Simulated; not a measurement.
The geometry has C3v symmetry (within 0.05 Å) and had no frequency check at the DFT level, so a distortion to lower symmetry isn't ruled out.

B3LYP has the VWN-RPA correlation part, as in Gaussian. 

**adamantane-like cage (HGe)3(tert-butylGe)O6 (charge 0, multiplicity 1)**

All values below come from B3LYP-D3(BJ)/def2-SVP // PBE0-D3(BJ)/def2-SVP.

```json
{
 "HOMO": "-7.98 eV",
 "dipole_moment": "1.54 D",
 "LUMO": "-0.28 eV",
 "HOMO–LUMO gap": "7.71 eV",
 "total_energy": "-8918.0520 Ha"
}
```

Bonded distances (Å): Ge1–O5 1.790, Ge1–O6 1.790, Ge1–O7 1.790, Ge1–C14 1.939, Ge2–O5 1.775, Ge2–O9 1.780, Ge2–O10 1.780, Ge2–H11 1.518, Ge3–O6 1.775, Ge3–O8 1.780, Ge3–O10 1.780, Ge3–H12 1.518, Ge4–O7 1.775, Ge4–O8 1.780, Ge4–O9 1.780, Ge4–H13 1.518, C14–C15 1.529, C14–C16 1.529, C14–C17 1.529, C15–H18 1.104, C15–H19 1.101, C15–H20 1.101, C16–H21 1.101, C16–H22 1.101, C16–H23 1.104, C17–H24 1.101, C17–H25 1.101, C17–H26 1.104. Bond angles (°): O5–Ge1–O6 105.0, O5–Ge1–O7 105.0, O5–Ge1–C14 113.6, O6–Ge1–O7 105.0, O6–Ge1–C14 113.6, O7–Ge1–C14 113.6, O5–Ge2–O9 105.9, O5–Ge2–O10 105.8, O5–Ge2–H11 113.3, O9–Ge2–O10 105.6, O9–Ge2–H11 112.8, O10–Ge2–H11 112.8, O6–Ge3–O8 105.9, O6–Ge3–O10 105.9, O6–Ge3–H12 113.3, O8–Ge3–O10 105.6, O8–Ge3–H12 112.8, O10–Ge3–H12 112.8, O7–Ge4–O8 105.9, O7–Ge4–O9 105.9, O7–Ge4–H13 113.3, O8–Ge4–O9 105.6, O8–Ge4–H13 112.8, O9–Ge4–H13 112.8, Ge1–O5–Ge2 117.1, Ge1–O6–Ge3 117.1, Ge1–O7–Ge4 117.1, Ge3–O8–Ge4 116.4, Ge2–O9–Ge4 116.4, Ge2–O10–Ge3 116.4, Ge1–C14–C15 107.7, Ge1–C14–C16 107.7, Ge1–C14–C17 107.7, C15–C14–C16 111.2, C15–C14–C17 111.2, C16–C14–C17 111.2, C14–C15–H18 109.7, C14–C15–H19 111.6, C14–C15–H20 111.7, H18–C15–H19 107.8, H18–C15–H20 107.8, H19–C15–H20 108.0, C14–C16–H21 111.6, C14–C16–H22 111.6, C14–C16–H23 109.7, H21–C16–H22 108.0, H21–C16–H23 107.9, H22–C16–H23 107.9, C14–C17–H24 111.6, C14–C17–H25 111.6, C14–C17–H26 109.7, H24–C17–H25 108.0, H24–C17–H26 107.9, H25–C17–H26 107.9.
Charge 0, spin multiplicity 1.
